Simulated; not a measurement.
The numbers below are computed, except where a source is named.
Q: Spin polarisation of the 5d5 shell in neutral rhenium. Start: [Xe] 4f14 5d(up 2.5, down 2.5) 6s2; electrons of 5d are moved from spin down to spin up, other shells keep equal spins. Level of theory: scalar-relativistic Kohn-Sham, PBE, spin-polarised, spherical densities, finite nucleus; Fermi nuclear charge, rms radius of each element as measured or else 0.836 A^(1/3) + 0.57 fm (a radial shooting solver on a logarithmic mesh with Libxc functionals). Estimate the energy gained and the exchange splitting at a moment of 5 Bohr magnetons.

A: At moment 5 the spin-polarisation energy is -3.732 eV and the 5d exchange splitting 2.981 eV, that is 0.596 eV per Bohr magneton; E = -I m^2/4 would give I = 0.597 eV.

Of two timed runs behind this, the shorter needed 0.32 s of wall time and the longer 0.33 s, on one thread (processor not recorded).
